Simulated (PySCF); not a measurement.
**The third ionisation energy along group 16**

All values are computed (PySCF 2.14, energy differences of UHF-based or UKS calculations, no spin-orbit coupling). Values in eV. The last column holds reference values (NIST; (s) semi-empirical, (t) theoretical, else measured). Unmarked ones compare directly (S terms, centres of terms, or small fine structure); those marked * lie between the lowest fine-structure levels and include a spin-orbit shift.

| element | configurations | UHF | PBE | PBE0 | r2SCAN | MP2 (valence) | SCS-MP2 (valence) | reference |
| --- | --- | --- | --- | --- | --- | --- | --- | --- |
| O (aug-cc-pVQZ with one added diffuse shell each of s, p, d, f, g type, non-relativistic) | [He] 2s2 2p2 → [He] 2s2 2p1 | 54.608 | 55.266 | 55.301 | 55.598 | 55.040 | 54.887 | 54.936 (s) * |
| S (aug-cc-pV(Q+d)Z with one added diffuse shell each of s, p, d, f, g type, non-relativistic) | [Ne] 3s2 3p2 → [Ne] 3s2 3p1 | 34.160 | 34.838 | 34.879 | 35.031 | 34.682 | 34.587 | 34.86 ± 0.04 (s) * |
| Te (aug-cc-pVQZ-PP with one added diffuse shell each of s, p, d, f, g type with ECP28MDF, ECP) | [Kr] 4d10 5s2 5p2 → [Kr] 4d10 5s2 5p1 | 26.970 | 27.490 | 27.560 | 27.704 | 27.345 | 27.281 | 27.84 ± 0.04 * |
| Po (aug-cc-pVQZ-PP with one added diffuse shell each of s, p, d, f, g type with ECP60MDF, ECP) | [Xe] 4f14 5d10 6s2 6p2 → [Xe] 4f14 5d10 6s2 6p1 | 25.603 | 26.116 | 26.182 | 26.272 | 25.919 | 25.862 | 27.3 ± 0.7 (s) * |

Fill in the row of Se (aug-cc-pVQZ-PP with one added diffuse shell each of s, p, d, f, g type with ECP10MDF, ECP) ([Ar] 3d10 4s2 4p2 → [Ar] 3d10 4s2 4p1).

UHF 30.996; PBE 31.466; PBE0 31.553; r2SCAN 31.780; MP2 (valence) 31.433; SCS-MP2 (valence) 31.356; reference 31.697 ± 0.019 * (eV).

For Po a determinant mixes LS terms or the coupling is close to jj, so these rows are model values.

"Valence" correlates the outer s and p shells and, in groups 3 to 12 and the f block, the outer d or f shell, open or full, or the next shell where the ion has no valence electron left; the wider scheme adds the next inner shell.
